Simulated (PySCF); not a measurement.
A side-by-side comparison of computed properties.

First species: C5H5NOSi.
Geometry (GFN2-xTB, Å), atoms numbered from 1 in this order:
```xyz
13
C5H5NOSi angstrom
C     -2.4942    0.3922   -0.4589
C     -1.9101   -0.2034    0.7954
O     -2.5361   -0.4337    1.8004
C     -0.4991   -0.4793    0.6789
C      0.6840   -0.7171    0.6036
Si     2.4947   -1.0763    0.4742
C      2.9358   -0.5300   -1.2603
N      3.2097   -0.1958   -2.3207
H     -3.5558    0.5811   -0.3218
H     -2.3428   -0.2921   -1.2921
H     -1.9787    1.3218   -0.6941
H      3.2503   -0.2451    1.4100
H      2.7380   -2.5149    0.5676
```

Second species: C6H5NP2.
InChI=1S/C6H5NP2/c1-5-3-8-6(2-7)9-4-5/h3-4H,1H3

Levels: B3LYP/def2-SVPD for dipole moment, HOMO energy, LUMO energy, HOMO–LUMO gap, static isotropic polarisability and electronic spatial extent ⟨r²⟩ about the centre of nuclear charge; TDDFT B3LYP/def2-SVPD for lowest singlet excitation; TDA B3LYP/def2-SVPD for lowest triplet excitation (Tamm–Dancoff); GFN2-xTB for rotational constant A and rotational constant C. Geometries: GFN2-xTB. Each species is one conformer at its optimised geometry, gas phase, non-relativistic unless stated. Electronic properties by PySCF.

(1) Which has the higher rotational constant A?

(2) Which has the higher LUMO energy?

(3) Which has the higher static isotropic polarisability?

(4) Which has the higher ⟨r²⟩?

(5) Which has the higher HOMO–LUMO gap?

(6) Which of the two has the higher HOMO energy, and by how much?

(7) Which of the two has the higher T1 energy, and by how much?

(8) Which of the two has the higher S1 energy, and by how much?

## Answers

(1) The first: 3.700 GHz against 2.468 GHz, a difference of 1.232 GHz.

(2) The first: -2.65 eV against -2.87 eV, a difference of 0.22 eV.

(3) The second: 126.8 au against 92.6 au, a difference of 34.2 au.

(4) The first: 1788 bohr² against 1648 bohr², a difference of 140 bohr².

(5) The first: 5.32 eV against 4.74 eV, a difference of 0.58 eV.

(6) The second: -7.61 eV against -7.97 eV, a difference of 0.36 eV.

(7) The first: 3.22 eV against 2.86 eV, a difference of 0.36 eV.

(8) The second: 3.86 eV against 3.74 eV, a difference of 0.12 eV.

On the first: S1 lies 1.58 eV below the HOMO–LUMO gap; its leading configuration is HOMO→LUMO, weight 0.97.

On the second: In wavenumbers S1 is 31100 cm⁻¹ (1 eV = 8065.54 cm⁻¹).

Timing: of two timed runs behind this (TDDFT B3LYP/def2-SVPD; inputs of 13 to 14 atoms), the shorter took 49 s of wall time and the longer 52 s, on one thread of Arm Neoverse V2 (where recorded). Some hosts were shared with other jobs.
